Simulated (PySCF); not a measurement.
CdTe molecule, run as a closed-shell singlet (its HOMO–LUMO gap is only about 0.16 eV, so a triplet may lie lower; it was not tried), geometry from GFN2-xTB (such geometries of metal compounds can be far from the true shape) (core potentials on Cd, Te).

The PySCF input:
```python
from pyscf import gto, scf, dft

mol = gto.M(
    atom='''
Cd   -0.00000000   -0.00000000   -1.30301088
Te    0.00000000    0.00000000    1.20277927
''',
    basis='def2-svp',
    ecp={'Cd': 'def2-svp', 'Te': 'def2-svp'},
    verbose=3,
)

mf = dft.RKS(mol)
mf.xc = 'blyp'
mf.kernel()
```

Question: Estimate the number of basis functions that PySCF with BLYP/def2-SVP returns for this input.

Answer: 57

Question: Predict the Mulliken (on the basis functions themselves) charges in atom order from BLYP/def2-SVP.

Answer: Cd1 0.21, Te2 -0.21

Question: What is the computed nuclear repulsion energy (BLYP/def2-SVP)?

Answer: 101.3673 Eh

Question: Estimate the dipole moment that BLYP/def2-SVP returns for this input.

Answer: 3.91 D
